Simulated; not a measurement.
Bk2+, 95 electrons, occupied as [Rn] 5f9 (the NIST ground configuration). Method: Dirac Kohn-Sham, HCTH/407, spin-unpolarised, spherical densities, finite nucleus; open shells fill j = l - 1/2 first; Fermi nuclear charge, rms radius 5.82 fm (estimated from 0.836 A^(1/3) + 0.57 fm); computed with a radial shooting solver on a logarithmic mesh with Libxc functionals.

Unscreened Slater integrals over Kohn-Sham orbitals (cm^-1). Large and small components are both included. Empty in this configuration: 7s1/2.

F0(5f7/2,5f7/2): 162640
F2(5f7/2,5f7/2): 79136
F4(5f7/2,5f7/2): 51159
F6(5f7/2,5f7/2): 37383
F0(5f7/2,5f5/2): 165350
F2(5f7/2,5f5/2): 80591
F4(5f7/2,5f5/2): 52152
G2(5f7/2,5f5/2): 80473
G4(5f7/2,5f5/2): 52092
G6(5f7/2,5f5/2): 38088
F0(5f7/2,6p3/2): 128180
F2(5f7/2,6p3/2): 55645
G2(5f7/2,6p3/2): 36870
G4(5f7/2,6p3/2): 26965
F0(5f7/2,6p1/2): 143290
G4(5f7/2,6p1/2): 36389
F0(5f7/2,7s1/2): 73486
G3(5f7/2,7s1/2): 5003.0
F0(5f5/2,5f5/2): 168170
F2(5f5/2,5f5/2): 82185
F4(5f5/2,5f5/2): 53257
F0(5f5/2,6p3/2): 129400
F2(5f5/2,6p3/2): 55213
G2(5f5/2,6p3/2): 35335
G4(5f5/2,6p3/2): 26036
F0(5f5/2,6p1/2): 144990
G2(5f5/2,6p1/2): 49624
F0(5f5/2,7s1/2): 73733
G3(5f5/2,7s1/2): 4639.1
F0(6p3/2,6p3/2): 113480
F2(6p3/2,6p3/2): 61937
F0(6p3/2,6p1/2): 121810
G2(6p3/2,6p1/2): 61506
F0(6p3/2,7s1/2): 70754
G1(6p3/2,7s1/2): 9431.4
F0(6p1/2,6p1/2): 133180
F0(6p1/2,7s1/2): 72201
G1(6p1/2,7s1/2): 5097.5
F0(7s1/2,7s1/2): 58937

Time and hardware: the calculation behind this took 0.2 s on one thread (processor not recorded).
